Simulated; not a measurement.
**Question.** Name a neutral molecule of C, F, N, O, Si and H with LUMO energy (PBE/def2-TZVPP) between -2.50 and -2.20 eV and LUMO energy (ωB97M-V/def2-TZVPP) between 0.85 and 1.15 eV (PBE0-D4/def2-TZVP geometry).

**Answer.** `C=NC(F)O[SiH3]` (-2.35 eV, 0.96 eV); `C=N[SiH](O)F` (-2.47 eV, 0.86 eV); `OC(F)=C=N[SiH3]` (-2.45 eV, 0.86 eV); `OC1(F)C=N[SiH2]1` (-2.31 eV, 1.09 eV). Other molecules can fit too; these were computed, each in one conformer that needn't be the lowest.

Wall time of a run on species here: PBE0-D4/def2-TZVP vibrational analysis, 5.1 min. It ran on 2 threads of Intel Xeon Platinum 8259CL. Shared host; development build.
